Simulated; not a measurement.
All-electron atom: Th in [Rn] 6d2 7s2. Calculated with a radial shooting solver on a logarithmic mesh with Libxc functionals: Dirac Kohn-Sham, exchange-only LDA, spin-unpolarised, spherical densities, point nucleus; open shells are shared between the two j in proportion to 2j + 1.

Spin-orbit splittings of the eigenvalues, e(l+1/2) - e(l-1/2), with zeta = 2 splitting/(2l+1) and mean radii in bohr:

2p: occ. 6; splitting (eV) 3431; zeta (eV) 2287; <r> j=l-1/2 0.04747; <r> j=l+1/2 0.05743
3p: occ. 6; splitting (eV) 785.8; zeta (eV) 523.8; <r> j=l-1/2 0.1431; <r> j=l+1/2 0.1611
3d: occ. 10; splitting (eV) 161.3; zeta (eV) 64.51; <r> j=l-1/2 0.1390; <r> j=l+1/2 0.1444
4p: occ. 6; splitting (eV) 202.8; zeta (eV) 135.2; <r> j=l-1/2 0.3304; <r> j=l+1/2 0.3667
4d: occ. 10; splitting (eV) 37.48; zeta (eV) 14.99; <r> j=l-1/2 0.3645; <r> j=l+1/2 0.3755
4f: occ. 14; splitting (eV) 9.555; zeta (eV) 2.730; <r> j=l-1/2 0.3678; <r> j=l+1/2 0.3733
5p: occ. 6; splitting (eV) 46.74; zeta (eV) 31.16; <r> j=l-1/2 0.7284; <r> j=l+1/2 0.8083
5d: occ. 10; splitting (eV) 6.856; zeta (eV) 2.742; <r> j=l-1/2 0.9146; <r> j=l+1/2 0.9433
6p: occ. 6; splitting (eV) 7.899; zeta (eV) 5.266; <r> j=l-1/2 1.720; <r> j=l+1/2 1.951
6d: occ. 2; splitting (eV) 0.5020; zeta (eV) 0.2008; <r> j=l-1/2 3.123; <r> j=l+1/2 3.322

The calculation behind this took 0.16 s on one thread (processor not recorded).
